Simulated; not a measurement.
The same ligand exchange along the group B, Al, Ga, In.

Isolated molecules relaxed with PBE0-D4/def2-TZVP; ΔE leaves out vibrations. CBS: MP2 limit from def2 TZ/QZ plus the TZ coupled-cluster correction, frozen cores. This one scheme is used for every species. Functionals use def2-TZVPP. Elements past krypton have def2 core potentials. For Ga, In outer-core shells are correlated without core-valence functions, which leaves a few kJ/mol of doubt a bond. Scalar relativity is left out up to krypton. One conformer a species, not always the lowest.

```json
{"reaction": "`COB(O)O` + `O[SiH3]` → `OB(O)O[SiH3]` + CH₃OH", "ωB97M-V (kcal/mol)": "-0.3", "CCSD(T)/CBS(def2) (kcal/mol)": "-0.5"}
{"reaction": "`C[O][Al]([OH])[OH]` + `O[SiH3]` → `[OH][Al]([OH])[O][SiH3]` + CH₃OH", "ωB97M-V (kcal/mol)": "-6.3", "CCSD(T)/CBS(def2) (kcal/mol)": "-6.8"}
{"reaction": "`C[O][Ga]([OH])[OH]` + `O[SiH3]` → `[OH][Ga]([OH])[O][SiH3]` + CH₃OH", "ωB97M-V (kcal/mol)": "-4.6", "CCSD(T)/CBS(def2) (kcal/mol)": "-4.8"}
{"reaction": "`C[O][In]([OH])[OH]` + `O[SiH3]` → `[OH][In]([OH])[O][SiH3]` + CH₃OH", "ωB97M-V (kcal/mol)": "-5.3", "CCSD(T)/CBS(def2) (kcal/mol)": "-5.7"}
```

Largest T1 diagnostic: 0.017, for `C[O][In]([OH])[OH]`.

Wall times of runs on species here (6 to 10 atoms): PBE0-D4/def2-TZVPP single point (10 runs), 1 to 5.5 s each; PBE0-D4/def2-TZVP vibrational analysis (6 runs), 22 s to 2.9 min each. They ran on 2 to 4 threads of various AMD EPYC and Arm Neoverse processors (where recorded). Some hosts were shared, and the program was a development build.
